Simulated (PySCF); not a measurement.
What settings do to a single point of Gd(NH2)3

The sound run of Gd(NH2)3 (singlet in the valence; each metal's 4f electrons, 7 of them, lie in its core potential, out of spins and levels) uses PySCF 2.14.0, RKS r2SCAN, Gd lcecp-1-SVP with ECP53, N def2-SVP, H def2-SVP; non-relativistic Hamiltonian with scalar-relativistic core potentials where named; density fitting; no spin-orbit coupling, grid (50, 194), threshold 1e-8 Eh and 55 cycles, at the relaxed geometry:

```xyz
10

Gd    0.0000    0.0000    0.0000
N     2.2363    0.0000    0.0000
H     2.8707    0.0000    0.8028
H     2.8707    0.0000   -0.8028
N    -1.1181    1.9367    0.0000
H    -1.4353    2.4861    0.8028
H    -1.4353    2.4861   -0.8028
N    -1.1182   -1.9367    0.0000
H    -1.4354   -2.4861    0.8028
H    -1.4354   -2.4861   -0.8028
```

There Gd1 has a Mulliken charge of 1.05 e and the dipole about the centre of mass is 0.00 D. Each run below changes one thing and starts from free metal ions and neutral atoms unless it says otherwise; with 55 cycles, smearing, a level shift and second-order steps follow where DIIS fails, and their cycles count. Energy shifts count from the sound run. On f atoms grids over 110 angular points are at least (60, 302).

```csv
change,outcome,cycles,energy shift (eV),largest force component (eV/Å),charge on Gd1 (e),dipole about the centre of mass (D)
start from a density of up to 30 smeared cycles (not counted),converged,8,0.0000,0.00,1.05,0.00
"charge changed by +1, spin kept, limit 61 cycles",refused,–,–,–,–,–
threshold 1e-06,converged,7,0.0000,0.00,1.05,0.00
```

(1) How does the run with this change end: grid (30, 86)?

Forces carry noise of the integration grid, about 0.01 to 0.03 eV/Å.

No frequency check is given that shows the relaxed geometry to be a minimum. An lcecp potential fixes the number of 4f electrons, so in runs with it no electron can move into or out of that shell.

Results:

(1) outcome converged, cycles 9, energy shift (eV) -0.0857, largest force component (eV/Å) 0.25, charge on Gd1 (e) 1.05, dipole about the centre of mass (D) 0.02.

Cost: 5 of the runs behind this (PySCF; inputs of 10 atoms) needed 10 to 70 s of wall time each (median 16 s), on 2 threads of AMD EPYC 7R43 (Zen 3). The hosts were shared, so the times are rough.
